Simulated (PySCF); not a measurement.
## How methods differ on the ionisation energy of Cf⁸⁴⁺

Cf⁸⁴⁺ [Ne] 3s2 3p2 (3P) → Cf⁸⁵⁺ [Ne] 3s2 3p1 (2P), as a difference of total energies. Calculation: PySCF 2.14, in an even-tempered Gaussian basis (16 s from 32 bohr⁻², ratio 2.5; 10 p from 41 bohr⁻², ratio 2.5; 4 d from 150 bohr⁻², ratio 2.7; 4 f from 230 bohr⁻², ratio 2.7); the non-relativistic Hamiltonian (point nucleus). Correlated levels: outer shells: 1s2 frozen; virtual orbitals above 40 to 60 times the deepest correlated orbital energy dropped. The calculations carry no spin-orbit coupling.

```
                method  ionisation energy (eV)
                   UHF                 11637.2
                   LDA                 11638.7
                   PBE                 11640.3
                  PBE0                 11639.9
                r2SCAN                 11640.1
               r2SCANh                 11639.9
                M06-2X                 11640.8
    MP2 (outer shells)                 11636.9
SCS-MP2 (outer shells)                 11636.4
```

Spin-orbit coupling is strong in these open shells (close to jj coupling). The scalar numbers leave it out and a first-order estimate fails, so it can dominate the gap to the real levels.

The gap to the reference is mostly relativistic.

For comparison: 13450 ± 200 eV (theoretical estimate listed by NIST; NIST Atomic Spectra Database, ionization energies).
